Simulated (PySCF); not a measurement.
Property card for Au(CO)(SMe) (`C[S][Au]<-[C-]#[O+]`)

Compound: Au(CO)(SMe), C2H3AuOS (singlet state).
Cartesian coordinates in Å at the PBE0-D3(BJ)/def2-SVP level; atoms count from 1:
```xyz
8
C2H3AuOS angstrom
Au     0.4723   -0.9016    1.0567
C      0.4041   -1.0191    2.9850
O      0.3538   -1.0669    4.1158
S      0.5823   -0.8135   -1.2197
C     -0.3174    0.7171   -1.6465
H     -1.3640    0.6852   -1.3147
H     -0.3034    0.7896   -2.7431
H      0.1723    1.6092   -1.2334
```

From PBE0-D3(BJ)/def2-SVP geometry optimisation, gas phase, def2 core potentials past Kr (PySCF):

| Property | Result |
| --- | --- |
| Point group | Cs |
| Rotational constants A, B, C | 13.455, 1.043, 0.974 GHz |

CAM-B3LYP/def2-SVPD ground state, ΔSCF and vertical TDDFT (core frozen in the response) (PySCF):

| Item | Value |
| --- | --- |
| Dipole moment | 3.18 D |
| HOMO energy | -7.45 eV |
| LUMO energy | -1.30 eV |
| HOMO–LUMO gap | 6.15 eV |
| Lowest singlet excitation | 3.35 eV (370 nm, f = 0.000) |
| Strongest line among the 10 lowest singlet transitions | S2 at 4.02 eV (308 nm, f = 0.126) |
| Lowest triplet excitation (Tamm–Dancoff) | 3.27 eV |
| Static isotropic polarisability | 85.0 au |
| Vertical ionisation energy | 8.17 eV |
| Vertical electron affinity | 0.54 eV |

**B3LYP/pcSseg-1 (def2-TZVP on Au) ground state and GIAO shieldings (PySCF)**

| Property | Result |
| --- | --- |
| 13C chemical shifts (computed TMS as zero) by class | 166.2 (C2), 14.0 (C5) ppm |
| 1H chemical shifts (computed TMS as zero) by class | 2.20 (H6/H7/H8) ppm |

Monoisotopic mass from the formula: 271.9570 u.

The polarisability is 12.60 Å³ as a volume (1 au = 0.148185 Å³). In wavenumbers S1 is 27000 cm⁻¹ (1 eV = 8065.54 cm⁻¹). S1 lies 2.80 eV below the HOMO–LUMO gap; its leading configuration is HOMO→LUMO, weight 0.97. The largest Löwdin shares of the HOMO are 0.72 on S4, 0.11 on C5 and 0.09 on Au1. The principal polarisabilities are 59.0, 66.1 and 130.0 au; their mean is the isotropic value. No computed singlet falls in the visible range (750 to 380 nm, 1.65 to 3.26 eV); S1 lies 0.09 eV above its blue end.

Geometry: PBE0-D3(BJ)/def2-SVP; no solvent or vibrations. Atoms past krypton carry effective core potentials; spin–orbit coupling is left out. Atoms bound to Au lack the heavy atom's spin–orbit term in their shielding, so their NMR values are less reliable. NMR classes are plain means over equivalent atoms (diastereotopic ones count apart unless rotation or inversion swaps them), as if these changed places fast; in this geometry the members of some classes differ.

For the NMR shielding job (B3LYP/pcSseg-1 (def2-TZVP on Au)), the run took 7.6 s of wall time on one thread, x86-64 server, shared host.
